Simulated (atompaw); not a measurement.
**Tb: PAW (atompaw) pseudisation with PBE, scalar-relativistic reference atom.**

Input for atompaw 4.2.0.5:

```
Tb 65
GGA-PBE scalarrelativistic loggrid 2001 logderivrange -6 5 276
6 6 5 4 0 0
6 0 1.5
6 1 0
5 2 1
4 3 8
0 0 0
c
c
c
c
v
v
c
c
c
v
v
c
c
v
c
2
3.00 2.65 2.05 2.40
n
n
y
0.55
n
custom rrkj gramschmidtortho sinc
3 0 vpsmatchnc
2.05
3.00
2.65
2.35
3.00
3.00
PWSCFOUT
UPFDX 0.0125d0 UPFXMIN -7.d0 UPFZMESH 65.d0
END
```

Command:

```bash
atompaw < Tb.input > Tb.log
```

Resulting log (summary file):

```
[... start of the log left out ...]
   Valence                  :     -571.49559700622501

 PAW parameters:
       lmax =            2
         rc =    3.0122384962349251
        irc =         1517
   rc_shape =    2.6663785307907548
    rc_vloc =    2.0611070493759840
    rc_core =    2.4086959723209618
   Vloc: VPS match (norm-conservation) with l= 3;e=   0.0000E+00
   Projector type: RRKJ pseudization + Gram-Schmidt ortho.
   Sinc^2 compensation charge shape zeroed at   2.6664E+00

 Number of basis functions     6
 No.   n  nodes  l      Energy         Cp coeff         Occ
  1    5    4    0   -0.3992244E+01  0.1000000E+01  0.2000000E+01
  2    6    5    0   -0.4937044E+00  0.1362691E+01  0.1500000E+01
  3    5    3    1   -0.2273525E+01  0.1000000E+01  0.6000000E+01
  4    6    4    1   -0.2544940E+00 -0.1272349E+00  0.0000000E+00
  5    5    2    2   -0.3860536E+00  0.1000000E+01  0.1000000E+01
  6  999    3    2    0.5500000E+00  0.1202353E+00  0.0000000E+00

 Eigenvalues of overlap operator (in the basis of projectors):
    1       -5.64270187E+06
    2       -1.34114164E+02
    3       -4.41819128E-02
    4        8.52677895E-01
    5        8.53735664E+00
    6        5.24018517E+02

The overlap operator has at least one negative eigenvalue!
It might be not positive definite...
Program is stopping.
This probably means that your projectors are too similar
or that your PAW basis is incomplete.
Advice: try to change your input parameters (f.i. : reference energies).
```

The run stopped because the overlap operator built from these waves and projectors is not positive definite.

The run took about 12 s on one core of a shared server CPU.
